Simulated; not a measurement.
Results of a calculation; reference values are marked as such.
The astatine ion At2+, [Hg] 6p3. Level of theory: non-relativistic Kohn-Sham, exchange-only LDA, spin-polarised, spherical densities, point nucleus (a radial shooting solver on a logarithmic mesh with Libxc functionals). Every spin shell is full or empty, so the densities are truly spherical. Functionals are evaluated on that one density, not self-consistently. Rank these orbital-free kinetic functionals by their error against the exact value of the orbitals, and give that value: Thomas-Fermi, von Weizsacker, TF + vW/9, TF + vW/5, APBEK, Thakkar, Pearson, PG1, Ernzerhof.

Answer. Exact: 21251.7 hartree. From best to worst, with 100 (|E| - |E exact|)/|E exact| (equal figures are ties): APBEK +0.06, Ernzerhof -0.46, TF + vW/9 -0.66, Thakkar -0.79, Pearson -0.81, TF + vW/5 +2.42, Thomas-Fermi -4.52, PG1 +12.11, von Weizsacker -65.33.

Time and hardware: the calculation behind this took 0.42 s of wall time on one thread (processor not recorded).
